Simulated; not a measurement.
Results of a calculation; reference values are marked as such.
Cm, configuration [Rn] 5f8 6d1 7s1 (not the ground configuration).

Code: a radial shooting solver on a logarithmic mesh with Libxc functionals. Model: scalar-relativistic Kohn-Sham, PBE, spin-polarised, spherical densities, finite nucleus; open shells are filled with parallel spins first (spin-orbit coupling, left out, can overturn this in heavy ions); Fermi nuclear charge, rms radius 5.8153 fm.

Energy parts (eV):
total: -848980.82
kinetic: 1015873.13
electron-nucleus: -2165282.14
Hartree: 314311.49
exchange-correlation: -13883.30

Orbitals (lengths in bohr, moments of r in powers of bohr; r(90%) holds 90 % of the orbital's charge):
orbital  occ.  eigenvalue (eV)  r(90%)       <r^4>   <1/r>
1s up       1        -128696.7  0.0238   1.558e-07   132.6
1s down     1        -128696.7  0.0238   1.558e-07   132.6
2s up       1        -24463.82  0.0841  0.00002087   31.29
2s down     1        -24463.80  0.0841  0.00002087   31.29
2p up       3        -20020.04  0.0830  0.00001985   25.51
2p down     3        -20020.02  0.0830  0.00001985   25.51
3s up       1        -6260.256   0.204   0.0007340   11.49
3s down     1        -6259.592   0.204   0.0007339   11.49
3p up       3        -5038.637   0.215   0.0009044   9.879
3p down     3        -5037.937   0.215   0.0009043   9.880
3d up       5        -4044.339   0.203   0.0007024   9.118
3d down     5        -4043.788   0.203   0.0007023   9.118
4s up       1        -1633.039   0.427     0.01450   5.030
4s down     1        -1632.608   0.427     0.01450   5.029
4p up       3        -1234.453   0.467     0.02056   4.376
4p down     3        -1234.097   0.467     0.02055   4.376
4d up       5        -856.3308   0.495     0.02550   3.952
4d down     5        -855.9339   0.495     0.02547   3.952
4f up       7        -464.4727   0.505     0.02743   3.613
4f down     7        -463.8352   0.504     0.02734   3.613
5s up       1        -368.3266   0.866      0.2484   2.298
5s down     1        -366.2245   0.864      0.2461   2.305
5p up       3        -242.8055   0.985      0.4149   1.969
5p down     3        -240.0610   0.983      0.4106   1.976
5d up       5        -116.8103    1.17      0.8249   1.645
5d down     5        -113.4836    1.17      0.8183   1.652
6s up       1         -52.9713    1.93       6.099  0.9767
6s down     1         -49.6334    1.95       6.308  0.9681
6p up       3         -23.6402    2.49       16.91  0.7555
6p down     3         -20.9713    2.53       18.05  0.7434
7s up       1          -4.1521    5.92       532.3  0.3115
5f up       7          -3.6497    2.12       12.59   1.056
7s down     0          -2.6830    6.15       633.1  0.3018
6d up       1          -1.2703    6.35       786.9  0.3583
5f down     1          -0.2845    2.29       26.97   1.028

The highest occupied level is 5f down at -0.285 eV. The configuration is held as typed, so some empty levels lie below it. The density falls to 0.001 e/bohr^3 at r = 4.99 bohr. The electron density at the nucleus is 9.65e+06 e/bohr^3 (large components only). Spin moment in Bohr magnetons: 8. The spin density at the nucleus is 158.2 e/bohr^3 (1s 0.6, 2s -2.5, 3s -19.0, 4s 18.5, 5s -72.5, 6s 48.7, 7s 184.4). Summed over all electrons, <r^2> = 93.87 bohr^2, which gives a Langevin (diamagnetic) susceptibility term of -74.3 x 10^-6 cm^3/mol.

The run behind this took 0.45 s of wall time on one thread (processor not recorded).
